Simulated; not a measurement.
Basis-set extrapolation for C2H5FSi, SMILES `C=C(F)[SiH3]` (PBE0-D4/def2-TZVP geometry, frozen core, the Gaussian-basis code of the program). Multiplicity 1, RHF reference.

```tsv
	def2-TZVPP	def2-QZVPP
HF	-467.068460	-467.085454
MP2 correlation	-0.694226	-0.748475
CCSD(T) correlation	-0.760171	not run
```

Energies in hartree. Use E(X) = E(∞) + A·exp(−7.88·√X) for Hartree–Fock and E(X) = E(∞) + B·X^(−2.97) for correlation, with X = 3 and 4, and add CCSD(T) minus MP2 of the smaller set to the MP2 limit.

Task: What is the CCSD(T) energy at the basis-set limit?

Result: HF limit: -467.085454 + (-0.016994) × 0.13774 = -467.08779. MP2 limit: -0.748475 + (-0.054249) × 0.74074 = -0.78866. Higher-order term: -0.760171 − (-0.694226) = -0.06595. Total: -467.94240 hartree, 3.10 eV below CCSD(T)/def2-TZVPP.

Wall times of runs on this molecule (9 atoms): PBE0-D4/def2-TZVPP single point, 2.3 s; PBE0-D4/def2-TZVP vibrational analysis, 94 s. They ran on 2 threads of Arm Neoverse V2. The hosts were shared, and the program was a development build.
